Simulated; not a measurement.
All-electron atom: Fr51+ in [Kr] (the NIST ground configuration).

Method: scalar-relativistic Kohn-Sham, SCAN, spin-polarised, spherical densities, finite nucleus; meta-GGA in the generalised Kohn-Sham scheme; Fermi nuclear charge, rms radius 5.6951 fm; computed with a radial shooting solver on a logarithmic mesh with Libxc functionals.

Energy parts (Ry):
part                        energy
total                  -44675.8425
kinetic                 51955.2947
electron-nucleus      -104487.2323
Hartree                  8496.7735
exchange-correlation     -640.6784

Orbitals (lengths in bohr, moments of r in powers of bohr; <r^-3> diverges for s and p1/2; r(90%) holds 90 % of the orbital's charge):
\begin{tabular}{lrrrr}
orbital & occ. & eigenvalue (Ry) & <r^-3> & r(90%) \\ \hline
1s & 2 & -7653.824 & - & 0.0273 \\
2s & 2 & -1565.128 & - & 0.0968 \\
2p & 6 & -1354.039 & 37670 & 0.0933 \\
3s & 2 & -529.0707 & - & 0.232 \\
3p & 6 & -468.8126 & 9283 & 0.239 \\
3d & 10 & -413.7786 & 1083 & 0.223 \\
4s & 2 & -249.2328 & - & 0.449 \\
4p & 6 & -226.8121 & 3112 & 0.469 \\
\end{tabular}

The highest occupied level is 4p at -3085.9 eV. For comparison, the ionisation energy in NIST's Atomic Spectra Database is 3049 eV (theoretical). In exact Kohn-Sham theory the highest level is minus the ionisation energy, but local and semilocal functionals leave it too shallow, through self-interaction and a potential that decays too fast; potentials with the right tail come closer. The density falls to 0.001 e/bohr^3 at r = 0.86 bohr. Summed over all electrons, <r^2> = 1.478 bohr^2, which gives a Langevin (diamagnetic) susceptibility term of -1.17 x 10^-6 cm^3/mol. The electron density at the nucleus is 4.462e+06 e/bohr^3 (large components only).

Beside tabulated values, note that scalar-relativistic runs lack spin-orbit coupling.

Timing: the run behind this took 0.18 s (wall time) on one thread (processor not recorded).
